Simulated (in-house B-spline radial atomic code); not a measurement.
Settings and results of a run for Np4+. Computed with an all-electron radial atomic-structure program (B-spline basis): scalar-relativistic (X2C) M06-2X, spin-polarised, spherical fractional occupations, Fermi nucleus of rms radius 5.74355 fm.

Command:
```bash
python run_scf.py task.json out
```
Settings (nuclear radius in fm, mass in u):
```
Z                93
configuration    [Rn] 5f3
hamiltonian      x2c
method           m062x
spin_polarised   True
nucleus          fermi
rms_radius       5.74355
atomic_mass      237.04817
speed_of_light   137.035999084
```

Output (hartree, bohr):
```
 radial grid: 73 intervals, B-splines of order 8, outer radius 40.8511 bohr

 iter        energy (Eh)    residual
    1      -28777.207912    3.63e-01
    2      -28777.242429    3.95e-03
    3      -28777.242567    1.95e-03
    4      -28777.242589    9.79e-04
    5      -28777.242596    3.60e-04
    6      -28777.242597    3.13e-04
    7      -28777.242598    3.53e-04
    8      -28777.242539    1.71e-03
    9      -28777.242415    2.96e-03
   10      -28777.242506    2.36e-03
   11      -28777.242538    1.88e-03
   12      -28777.242430    2.79e-03
   13      -28777.242553    1.71e-03
   14      -28777.242547    1.51e-03
   15      -28777.242568    1.61e-03
   32      -28777.242601    3.17e-04
   33      -28777.242602    3.74e-04
   34      -28777.242603    2.14e-04
   35      -28777.242603    1.01e-04
   36      -28777.242603    6.62e-05
   37      -28777.242603    5.39e-05
   38      -28777.242603    5.72e-05
   39      -28777.242603    2.48e-05
   40      -28777.242603    5.14e-05
   41      -28777.242603    1.58e-05
   42      -28777.242603    6.56e-06
   43      -28777.242603    3.72e-06
   44      -28777.242603    5.39e-06
   45      -28777.242603    1.25e-06
   46      -28777.242603    5.52e-07

 total energy                    -28777.24260
 kinetic                           35451.0937
 electron-nucleus                 -74356.3455
 Hartree                           10625.0357
 exact exchange                     -262.3728
 exchange-correlation               -234.6537

 orbital      occ     eigenvalue          <r>       <r^2>       <1/r>       r_max
 1s up      1.000     -4373.3678    0.0124885 0.000225895     144.946    0.006883
 1s down    1.000     -4373.3677    0.0124885 0.000225895     144.946    0.006883
 2s up      1.000      -824.7461     0.055379  0.00370814     34.7121     0.04729
 2s down    1.000      -824.7457    0.0553788  0.00370812     34.7121     0.04729
 2p up      3.000      -689.4098    0.0518262  0.00331104     25.1432     0.03979
 2p down    3.000      -689.4094     0.051826  0.00331101     25.1433     0.03979
 3s up      1.000      -211.5021     0.144929   0.0242011     12.2122      0.1348
 3s down    1.000      -211.4906     0.144927   0.0242004     12.2124      0.1348
 3p up      3.000      -173.7277     0.148768   0.0258048     9.72837      0.1369
 3p down    3.000      -173.7140     0.148765   0.0258038     9.72861      0.1369
 3d up      5.000      -138.7667     0.136429   0.0217685     8.78095      0.1123
 3d down    5.000      -138.7509     0.136421   0.0217661      8.7814      0.1122
 4s up      1.000       -56.0701     0.315022    0.112216     5.12732      0.3002
 4s down    1.000       -56.0599     0.315026    0.112218     5.12714      0.3002
 4p up      3.000       -43.5889     0.338096    0.130009     4.25452      0.3196
 4p down    3.000       -43.5789     0.338091    0.130002     4.25444      0.3196
 4d up      5.000       -30.4034     0.351974    0.142648       3.778      0.3237
 4d down    5.000       -30.3925     0.351935    0.142607     3.77814      0.3237
 5s up      1.000       -14.0409     0.652901    0.477101     2.25732      0.6209
 5s down    1.000       -14.0067     0.652443    0.476435     2.25975      0.6204
 5p up      3.000       -10.0216     0.732838    0.603553     1.88172      0.6868
 5p down    3.000        -9.9702     0.731773    0.601734      1.8851      0.6861
 4f up      7.000       -16.7654     0.347221    0.140905     3.41871      0.2801
 4f down    7.000       -16.7431      0.34729    0.140949     3.41786      0.2802
 5d up      5.000        -5.6055     0.863617    0.847035     1.53799      0.7799
 5d down    5.000        -5.5111     0.860628    0.841009       1.544      0.7787
 6s up      1.000        -3.5020      1.40641     2.20257    0.963019       1.306
 6s down    1.000        -3.4298      1.41208     2.22204    0.959264       1.309
 6p up      3.000        -2.3873      1.66335     3.09008    0.786924       1.532
 6p down    3.000        -2.3250      1.68304     3.16572    0.775829       1.541
 5f up      3.000        -1.5116       1.2893     1.97565     1.01095       1.016
```


States collapsed into the nucleus by a negative tau potential were left out of the aufbau.

Caution: exact exchange at fractional occupations of open shells leaves self-interaction of up to several eV.

One-electron X2C: radii and densities carry no picture-change correction, so inner-shell <1/r> comes out high (for 1s by about 2 % at Z = 33, 5 % at 54, 10 % at 75, 30 % at 118) and <r> low.

Timing: the run behind this took 2.3 s on one thread (processor not recorded).
